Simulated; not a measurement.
The numbers below are computed, except where a source is named.
At IV, configuration [Hg] 6p2. Level of theory: Dirac Kohn-Sham, PBE, spin-unpolarised, spherical densities, finite nucleus; open shells are shared between the two j in proportion to 2j + 1; Fermi nuclear charge, rms radius 5.5391 fm (a radial shooting solver on a logarithmic mesh with Libxc functionals). Some entries of the table are withheld. Estimate them.

orbital      occ.  eigenvalue (eV)  <r> (bohr)  <r^2> (bohr^2)
1s1/2           2        -95701.98     0.01529       0.0003254
2s1/2           2        -17359.69     0.06359        0.004856
2p1/2           2        -16704.40     0.05196        0.003395
2p3/2           4        -14104.68     0.06126        0.004571
3s1/2           2        -4257.950      0.1653             (1)
3p1/2           2        -3959.048      0.1559         0.02844
3p3/2           4        -3373.006      0.1728         0.03470
3d3/2           4        -2883.112      0.1498             (2)
3d5/2           6        -2759.860      0.1548             (3)
4s1/2           2        -1025.908      0.3632          0.1490
4p1/2           2        -894.3531      0.3632          0.1503
4p3/2           4        -748.0007      0.3983          0.1802
4d3/2           4        -533.9658      0.4000          0.1847
4d5/2           6        -506.6682      0.4110          0.1947
4f5/2           6        -227.7874      0.4148          0.2043
4f7/2           8        -221.2916      0.4207          0.2101
5s1/2           2        -215.9096      0.7894          0.6975
5p1/2           2        -168.8498      0.8345          0.7834
5p3/2           4        -139.0141      0.9196          0.9513
5d3/2           4         -71.8274       1.094           1.370
5d5/2           6         -67.8650       1.129           1.460
6s1/2           2         -47.1494       1.850           3.820
6p1/2    0.666667         -35.3851       2.104             (4)
6p3/2     1.33333         -31.1719       2.320             (5)

Answer. 
(1) 3s1/2 <r^2> (bohr^2): 0.03142
(2) 3d3/2 <r^2> (bohr^2): 0.02633
(3) 3d5/2 <r^2> (bohr^2): 0.02801
(4) 6p1/2 <r^2> (bohr^2): 4.960
(5) 6p3/2 <r^2> (bohr^2): 6.020

Cost: the calculation behind this needed 0.19 s on one thread (processor not recorded).
